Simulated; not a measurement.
`[NH2][Al]([F])[SiH3]` + `CO[Si](O)([SiH3])Cl` → `C[O][Al]([NH2])[SiH3]` + `O[Si](F)([SiH3])Cl`  (redistribution)

Computed with an electronic-structure code on PBE0-D4/def2-TZVP structures; ΔE is electronic, products minus reactants. CBS: MP2 limit from def2 TZ/QZ plus the TZ coupled-cluster correction, frozen cores. DFT in def2-TZVPP. B3LYP here is the variant with VWN-RPA as its local correlation; programs differ in this. One conformer a species, not always the lowest.

| level | ΔE (kJ/mol) | difference from CCSD(T)/CBS |
| --- | --- | --- |
| r2SCAN-D4 | 17.9 | -3.7 |
| B3LYP-D4 | 19.5 | -2.1 |
| ωB97X-V | 19.3 | -2.3 |
| ωB97M-V | 19.2 | -2.4 |
| B2PLYP | 18.1 | -3.5 |
| PBE0 | 17.0 | -4.6 |
| B3LYP | 15.7 | -5.9 |
| HF/def2-TZVPP | 15.9 | -5.7 |
| MP2/def2-TZVPP | 21.8 | 0.2 |
| SCS-MP2/def2-TZVPP | 20.1 | -1.5 |
| CCSD/def2-TZVPP | 19.3 | -2.3 |
| HF/def2-QZVPP | 16.0 | -5.6 |
| SCS-MP2/def2-QZVPP | 21.0 | -0.6 |
| HF/CBS(def2) | 16.0 | -5.6 |
| MP2/CBS(def2) | 23.2 | 1.6 |
| CCSD/CBS(def2) | 20.8 | -0.8 |
| CCSD(T)/CBS | 21.6 | 0 |

Largest T1 diagnostic among the species: 0.013.

The D4 term adds +3.7 kJ/mol with B3LYP and +2.1 kJ/mol with PBE0; it sums over pairs of atoms, weighted by their polarisabilities, and B3LYP, whose exchange is more repulsive, gets the larger term. In def2-TZVPP, CCSD(T) changes the Hartree–Fock value by +4.2 kJ/mol (the triples alone add +0.8 kJ/mol) and MP2 changes it by +5.8 kJ/mol.

CCSD(T)/CBS has its own doubt, a few kJ/mol and more with outer-core shells, so smaller differences from it don't rank the levels.

Wall-clock times of runs on species here (9 to 13 atoms): PBE0-D4/def2-TZVPP single point (4 runs), 2.1 to 5.5 s each on 2 to 4 threads, plus one NVIDIA H100 GPU for one of the runs; PBE0-D4/def2-TZVP vibrational analysis (2 runs), 81 s to 2.1 min each on 2 to 4 threads. They ran on various AMD EPYC, Arm Neoverse and Intel Xeon processors. The hosts and some GPUs were shared, and the program was a development build.
